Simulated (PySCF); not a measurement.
## A survey of ¹⁵N NMR shifts

In vacuum, one computed conformer, averaged over atoms made equivalent by symmetry, fast rotation or ring inversion, non-relativistic. GFN2-xTB geometry; GIAO PBE0/pcSseg-1 shieldings; PySCF 2.14.0 with density-fitted response routines.

Shieldings were converted by a linear fit to measured shifts: ¹⁵N: δ = -148.07 − 0.921σ (rms 6.3 ppm, 71 shifts vs CH3NO2, solution or neat liquid). Occasional misses reach two or three times the rms, and more in compound classes unlike the fitted ones.

Question: Give the ¹⁵N shifts of `CC1(C(C#N)(C#N)C#N)CC1`, `CC[Si@@H]1C[SiH2][C@H]1CC#N`, `C/C(C#N)=N/[SiH2]C=O`, `C=NC(=C)O[SiH2]C#N`.

Answer: 
```json
{"compound": "CC1(C(C#N)(C#N)C#N)CC1", "environment": "nitrile nitrogen (×3)", "δ (ppm)": "-105.2"}
{"compound": "CC[Si@@H]1C[SiH2][C@H]1CC#N", "environment": "nitrile nitrogen", "δ (ppm)": "-123.6"}
{"compound": "[CH3:1]/[C:2]([C:3]#[N:4])=[N:5]/[SiH2:6][CH:7]=[O:8]", "environment": "N5: imine nitrogen", "δ (ppm)": "-12.7"}
{"compound": "[CH3:1]/[C:2]([C:3]#[N:4])=[N:5]/[SiH2:6][CH:7]=[O:8]", "environment": "N4: nitrile nitrogen", "δ (ppm)": "-106.1"}
{"compound": "[CH2:1]=[N:2][C:3](=[CH2:4])[O:5][SiH2:6][C:7]#[N:8]", "environment": "N2: imine nitrogen", "δ (ppm)": "-41.6"}
{"compound": "[CH2:1]=[N:2][C:3](=[CH2:4])[O:5][SiH2:6][C:7]#[N:8]", "environment": "N8: nitrile nitrogen", "δ (ppm)": "-58.1"}
```

Question: Match the shifts -75.4, -110.6, -132.3, -369.6 ppm to `Fc1ccnc(F)c1`, `Fc1cccc(F)n1`, `[H]/N=C/C=C1C[SiH2]C[SiH2]C1`, `C#CCN(C)[SiH2]/C=C\[SiH3]`.

Answer: -75.4: [H]/N=C/C=C1C[SiH2]C[SiH2]C1 (imine nitrogen); -110.6: Fc1ccnc(F)c1 (pyridine-type ring nitrogen); -132.3: Fc1cccc(F)n1 (pyridine-type ring nitrogen); -369.6: C#CCN(C)[SiH2]/C=C\[SiH3] (nitrogen bonded to 2 C, Si).

Timing: 8 timed runs behind this (PBE0/pcSseg-1 NMR shielding; inputs of 11 to 22 atoms) took 16 s to 1.7 min of wall time each (median 41 s), on one thread of various Arm Neoverse and Intel Xeon processors (where recorded). Some hosts were shared with other jobs, which can slow a run.
